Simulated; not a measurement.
Fm53+, 47 electrons, occupied as [Kr] 4d10 4f1. All-electron calculation, scalar-relativistic Kohn-Sham, r2SCAN, spin-polarised, spherical densities, finite nucleus; open shells are filled with parallel spins first (spin-orbit coupling, left out, can overturn this in heavy ions); meta-GGA in the generalised Kohn-Sham scheme; Fermi nuclear charge, rms radius 5.89 fm (estimated from 0.836 A^(1/3) + 0.57 fm). Program: a radial shooting solver on a logarithmic mesh with Libxc functionals.

Unscreened Slater integrals over Kohn-Sham orbitals (hartree). They are taken over the spin-up orbitals.

| integral | value |
|---|---|
| F0(4f,4f) | 3.4637 |
| F2(4f,4f) | 1.8711 |
| F4(4f,4f) | 1.2310 |
| F6(4f,4f) | 0.90405 |
| F0(4f,4d) | 3.2687 |
| F2(4f,4d) | 1.6242 |
| F4(4f,4d) | 1.0534 |
| G1(4f,4d) | 1.6053 |
| G3(4f,4d) | 1.1282 |
| G5(4f,4d) | 0.83544 |
| F0(4f,4p) | 3.2707 |
| F2(4f,4p) | 1.6453 |
| G2(4f,4p) | 1.2687 |
| G4(4f,4p) | 0.94229 |
| F0(4f,4s) | 3.3950 |
| G3(4f,4s) | 1.2042 |
| F0(4d,4d) | 3.1632 |
| F2(4d,4d) | 1.6084 |
| F4(4d,4d) | 1.0962 |
| F0(4d,4p) | 3.1610 |
| F2(4d,4p) | 1.6141 |
| G1(4d,4p) | 2.0080 |
| G3(4d,4p) | 1.2867 |
| F0(4d,4s) | 3.2613 |
| G2(4d,4s) | 1.6214 |
| F0(4p,4p) | 3.1684 |
| F2(4p,4p) | 1.6436 |
| F0(4p,4s) | 3.2665 |
| G1(4p,4s) | 2.1671 |
| F0(4s,4s) | 3.3799 |

Derived for the open shells (J is the average intra-shell exchange parameter used in DFT+U). 4f: F4/F2 = 0.658, F6/F2 = 0.483, J = (286 F2 + 195 F4 + 250 F6)/6435 = 0.1556 hartree.

Cost: the calculation behind this needed 0.2 s on one thread (processor not recorded).
